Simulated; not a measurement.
Born–Oppenheimer molecular dynamics of C₂H₈Cl₂Si₂ (14 atoms, charge 0, multiplicity 1). It starts from a relaxed structure.

All numbers below come from RHF/STO-3G.

```json
{
  "ensemble": "NVT, Langevin thermostat",
  "time step": "0.25 fs",
  "steps asked": "500",
  "set temperature": "500 K",
  "friction": "0.02 /fs",
  "seed": "261776"
}
```

Frames 1.25 fs apart, positions in Å, forces in eV/Å.

Velocities at 25.0 fs (Å/ps):

```
C -3.83 0.98 2.67
Si -3.79 -5.68 -1.71
Si 2.25 0.36 0.56
Cl -0.75 -0.97 3.50
C 6.99 -1.90 -0.06
Cl -1.40 5.54 1.42
H 28.97 4.28 -9.78
H 36.98 -15.02 27.12
H -7.27 -22.57 -18.96
H -4.35 -34.57 32.23
H 6.13 -19.22 -15.49
H 26.74 12.78 11.00
H 0.70 -16.28 27.00
H 5.46 6.14 -14.12
```

```xyz
14
Properties=species:S:1:pos:R:3:forces:R:3 time_fs=25.0 energy_less_start_eV=0.384 T=390
C -0.525 -1.674 0.796 -3.25 0.60 -1.21
Si -0.277 -0.238 -0.344 -0.18 1.71 -0.24
Si 1.895 0.184 -0.835 0.27 -1.14 -0.18
Cl -1.426 -0.336 -2.119 0.23 -0.28 0.44
C -0.845 1.373 0.486 -1.28 1.77 -0.98
Cl -2.612 1.423 1.084 1.14 -0.20 -0.53
H -1.595 -1.913 0.978 1.20 0.41 -0.37
H -0.078 -2.518 0.371 0.91 -1.66 -0.33
H -0.106 -1.439 1.720 1.10 0.21 1.82
H 2.583 0.183 0.422 0.03 -0.20 -0.34
H 2.356 -0.850 -1.731 0.05 0.35 0.61
H 2.163 1.418 -1.464 -0.31 0.43 -0.11
H -0.276 1.622 1.365 0.48 -0.26 0.54
H -0.723 2.280 -0.189 -0.40 -1.77 0.89
14
Properties=species:S:1:pos:R:3:forces:R:3 time_fs=26.2 energy_less_start_eV=0.417 T=374
C -0.532 -1.673 0.800 0.04 -1.02 -2.77
Si -0.281 -0.244 -0.346 0.15 1.76 -0.18
Si 1.899 0.184 -0.834 0.63 -1.33 0.00
Cl -1.426 -0.338 -2.115 0.13 -0.30 0.33
C -0.838 1.371 0.486 -1.09 1.88 -0.20
Cl -2.614 1.430 1.086 1.29 -0.21 -0.61
H -1.554 -1.905 0.966 -1.00 -0.24 -0.03
H -0.021 -2.552 0.407 -0.37 0.17 0.17
H -0.111 -1.461 1.715 1.22 0.71 2.52
H 2.574 0.143 0.456 -0.21 -0.09 -0.95
H 2.362 -0.866 -1.741 -0.11 0.74 0.89
H 2.194 1.433 -1.454 -0.39 0.05 0.11
H -0.268 1.605 1.395 0.02 -0.32 -0.40
H -0.720 2.276 -0.199 -0.31 -1.79 1.12
14
Properties=species:S:1:pos:R:3:forces:R:3 time_fs=27.5 energy_less_start_eV=0.530 T=292
C -0.538 -1.673 0.802 4.02 -1.80 -2.00
Si -0.286 -0.249 -0.348 0.47 1.83 -0.10
Si 1.903 0.185 -0.834 0.61 -0.98 0.25
Cl -1.425 -0.339 -2.112 0.02 -0.31 0.20
C -0.833 1.370 0.486 -0.90 1.00 1.17
Cl -2.615 1.436 1.088 1.42 -0.21 -0.65
H -1.523 -1.900 0.954 -3.11 -0.88 0.30
H 0.033 -2.590 0.450 -1.52 1.66 0.39
H -0.104 -1.463 1.742 0.42 0.66 1.21
H 2.565 0.103 0.472 -0.28 0.02 -1.18
H 2.358 -0.859 -1.737 -0.03 0.57 0.72
H 2.226 1.446 -1.448 -0.51 -0.33 0.33
H -0.253 1.589 1.420 -0.47 -0.37 -1.27
H -0.719 2.245 -0.194 -0.15 -0.88 0.64
14
Properties=species:S:1:pos:R:3:forces:R:3 time_fs=28.8 energy_less_start_eV=0.568 T=229
C -0.537 -1.675 0.800 4.50 -2.20 0.07
Si -0.289 -0.253 -0.350 0.71 1.98 -0.03
Si 1.908 0.185 -0.833 0.24 -0.34 0.48
Cl -1.425 -0.338 -2.110 -0.05 -0.32 0.10
C -0.831 1.372 0.487 -1.03 -0.79 2.50
Cl -2.615 1.442 1.089 1.49 -0.20 -0.68
H -1.535 -1.910 0.952 -2.31 -0.78 0.16
H 0.066 -2.610 0.483 -1.97 2.20 0.31
H -0.097 -1.460 1.784 -0.46 0.41 -0.61
H 2.554 0.063 0.470 -0.17 0.13 -1.02
H 2.354 -0.843 -1.716 0.19 0.07 0.20
H 2.253 1.460 -1.439 -0.59 -0.64 0.50
H -0.245 1.571 1.430 -0.62 -0.26 -1.56
H -0.721 2.203 -0.180 0.08 0.72 -0.42
14
Properties=species:S:1:pos:R:3:forces:R:3 time_fs=30.0 energy_less_start_eV=0.536 T=283
C -0.533 -1.679 0.799 2.29 -1.61 1.93
Si -0.292 -0.255 -0.350 0.85 2.08 0.00
Si 1.914 0.185 -0.832 -0.28 0.01 0.95
Cl -1.426 -0.337 -2.108 -0.09 -0.32 0.04
C -0.830 1.374 0.491 -1.41 -2.52 2.94
Cl -2.614 1.447 1.088 1.56 -0.18 -0.64
H -1.567 -1.936 0.960 -0.21 -0.23 -0.19
H 0.066 -2.590 0.514 -1.40 1.32 -0.12
H -0.097 -1.446 1.816 -0.92 0.18 -1.70
H 2.547 0.023 0.464 -0.06 0.23 -0.82
H 2.354 -0.827 -1.694 0.43 -0.50 -0.38
H 2.273 1.461 -1.421 -0.57 -0.56 0.46
H -0.235 1.548 1.415 -0.45 -0.02 -1.04
H -0.720 2.172 -0.165 0.27 2.12 -1.44
14
Properties=species:S:1:pos:R:3:forces:R:3 time_fs=31.2 energy_less_start_eV=0.524 T=317
C -0.525 -1.684 0.803 -1.09 0.21 2.96
Si -0.296 -0.254 -0.350 0.91 1.98 0.05
Si 1.921 0.185 -0.832 -0.79 0.03 1.26
Cl -1.429 -0.337 -2.108 -0.10 -0.32 0.04
C -0.832 1.373 0.499 -1.81 -2.59 1.54
Cl -2.613 1.453 1.087 1.54 -0.18 -0.53
H -1.599 -1.972 0.970 1.66 0.38 -0.52
H 0.048 -2.543 0.544 0.12 -0.88 -0.81
H -0.112 -1.427 1.825 -0.88 0.07 -1.78
H 2.549 -0.020 0.445 0.06 0.31 -0.44
H 2.363 -0.813 -1.677 0.56 -0.93 -0.88
H 2.287 1.456 -1.395 -0.48 -0.26 0.32
H -0.228 1.526 1.389 0.02 0.29 -0.02
H -0.722 2.166 -0.171 0.27 1.88 -1.17
14
Properties=species:S:1:pos:R:3:forces:R:3 time_fs=32.5 energy_less_start_eV=0.558 T=302
C -0.519 -1.689 0.811 -3.53 1.94 2.31
Si -0.298 -0.252 -0.349 0.88 1.74 0.10
Si 1.927 0.185 -0.831 -1.07 -0.49 1.11
Cl -1.431 -0.337 -2.108 -0.08 -0.32 0.05
C -0.836 1.368 0.509 -2.17 -1.11 -1.37
Cl -2.611 1.458 1.086 1.44 -0.19 -0.39
H -1.602 -1.999 0.977 2.18 0.65 -0.65
H 0.033 -2.510 0.555 1.55 -2.75 -1.25
H -0.144 -1.404 1.805 -0.28 0.14 -0.69
H 2.557 -0.056 0.423 0.19 0.32 -0.02
H 2.381 -0.806 -1.680 0.46 -0.87 -0.93
H 2.304 1.446 -1.365 -0.37 0.19 0.13
H -0.226 1.505 1.361 0.75 0.58 1.32
H -0.715 2.191 -0.191 0.05 0.18 0.27
14
Properties=species:S:1:pos:R:3:forces:R:3 time_fs=33.8 energy_less_start_eV=0.530 T=310
C -0.517 -1.688 0.822 -3.28 1.53 -0.11
Si -0.299 -0.247 -0.349 0.81 1.46 0.18
Si 1.932 0.185 -0.828 -1.04 -1.65 0.32
Cl -1.433 -0.337 -2.108 -0.06 -0.31 0.06
C -0.842 1.364 0.520 -1.70 0.31 -3.02
Cl -2.607 1.464 1.084 1.23 -0.18 -0.25
H -1.572 -2.010 0.975 1.21 0.50 -0.55
H 0.035 -2.509 0.543 1.50 -2.33 -0.90
H -0.179 -1.383 1.775 0.58 0.44 1.16
H 2.562 -0.083 0.405 0.35 0.27 0.39
H 2.408 -0.814 -1.707 0.04 -0.13 -0.32
H 2.318 1.437 -1.333 -0.25 0.67 -0.07
H -0.216 1.489 1.356 0.82 0.65 1.64
H -0.701 2.220 -0.208 -0.22 -1.23 1.48
14
Properties=species:S:1:pos:R:3:forces:R:3 time_fs=35.0 energy_less_start_eV=0.500 T=359
C -0.519 -1.685 0.831 -0.21 0.08 -2.28
Si -0.301 -0.242 -0.349 0.82 1.22 0.23
Si 1.939 0.184 -0.826 -0.82 -2.39 -0.33
Cl -1.435 -0.336 -2.109 -0.03 -0.30 0.10
C -0.850 1.360 0.530 -0.44 0.99 -2.75
Cl -2.602 1.468 1.081 0.86 -0.16 -0.11
H -1.520 -2.016 0.961 -1.04 -0.09 -0.22
H 0.060 -2.535 0.525 0.35 -0.31 -0.03
H -0.197 -1.362 1.764 0.97 0.56 2.04
H 2.572 -0.103 0.398 0.36 0.23 0.46
H 2.430 -0.826 -1.742 -0.34 0.61 0.33
H 2.328 1.442 -1.303 -0.23 0.74 -0.12
H -0.203 1.480 1.379 0.11 0.52 0.76
H -0.689 2.230 -0.208 -0.36 -1.70 1.93
14
Properties=species:S:1:pos:R:3:forces:R:3 time_fs=36.2 energy_less_start_eV=0.569 T=345
C -0.520 -1.682 0.839 3.28 -0.75 -2.45
Si -0.303 -0.236 -0.346 0.89 0.99 0.19
Si 1.946 0.184 -0.823 -0.40 -2.45 -0.88
Cl -1.438 -0.335 -2.111 0.02 -0.28 0.18
C -0.859 1.358 0.538 0.80 0.55 -1.26
Cl -2.597 1.470 1.079 0.47 -0.13 -0.01
H -1.485 -2.023 0.938 -2.87 -0.66 0.11
H 0.096 -2.572 0.509 -0.89 1.72 0.83
H -0.199 -1.332 1.788 0.55 0.00 0.98
H 2.584 -0.111 0.402 0.28 0.21 0.33
H 2.458 -0.834 -1.774 -0.68 1.20 0.90
H 2.337 1.467 -1.279 -0.36 0.27 0.02
H -0.192 1.470 1.413 -0.75 0.36 -0.41
H -0.681 2.208 -0.185 -0.33 -1.02 1.46
14
Properties=species:S:1:pos:R:3:forces:R:3 time_fs=37.5 energy_less_start_eV=0.630 T=280
C -0.517 -1.679 0.843 3.76 -1.14 -1.45
Si -0.304 -0.230 -0.342 0.99 0.81 0.09
Si 1.951 0.183 -0.822 -0.05 -2.14 -0.79
Cl -1.439 -0.333 -2.111 0.06 -0.26 0.25
C -0.865 1.357 0.545 1.45 -0.80 0.63
Cl -2.592 1.471 1.075 0.10 -0.08 0.06
H -1.488 -2.042 0.915 -2.36 -0.40 0.24
H 0.114 -2.594 0.509 -1.29 2.57 1.16
H -0.192 -1.300 1.821 -0.07 -0.71 -0.46
H 2.600 -0.114 0.413 0.07 0.24 -0.03
H 2.482 -0.824 -1.793 -0.82 1.36 1.10
H 2.336 1.492 -1.254 -0.46 -0.17 0.11
H -0.191 1.464 1.441 -1.24 0.21 -1.11
H -0.671 2.173 -0.140 -0.13 0.51 0.20
14
Properties=species:S:1:pos:R:3:forces:R:3 time_fs=38.8 energy_less_start_eV=0.581 T=311
C -0.512 -1.676 0.847 1.34 -1.22 -0.42
Si -0.304 -0.226 -0.338 1.10 0.72 -0.02
Si 1.957 0.182 -0.821 0.06 -1.50 -0.14
Cl -1.440 -0.332 -2.111 0.11 -0.25 0.34
C -0.870 1.355 0.553 1.34 -2.00 1.52
Cl -2.588 1.472 1.072 -0.25 -0.05 0.10
H -1.529 -2.061 0.898 0.02 0.53 0.27
H 0.105 -2.583 0.521 -0.88 2.14 0.99
H -0.181 -1.278 1.843 -0.50 -1.16 -1.31
H 2.619 -0.122 0.428 -0.20 0.32 -0.50
H 2.490 -0.798 -1.793 -0.71 1.11 0.87
H 2.328 1.519 -1.230 -0.52 -0.58 0.18
H -0.213 1.462 1.453 -1.02 0.10 -0.93
H -0.660 2.151 -0.096 0.11 1.83 -0.94
```

Of the whole run (125 fs, mean temperature of the second half 399 K): The mean temperature of the second half is 20 % below the set value. A run of 0.12 ps of so small a system gives no equilibrium averages. Limits of this set-up: minimal basis.

Run time: 13 min on 1 thread of Arm Neoverse V1 (shared host), peak memory 0.25 GiB.
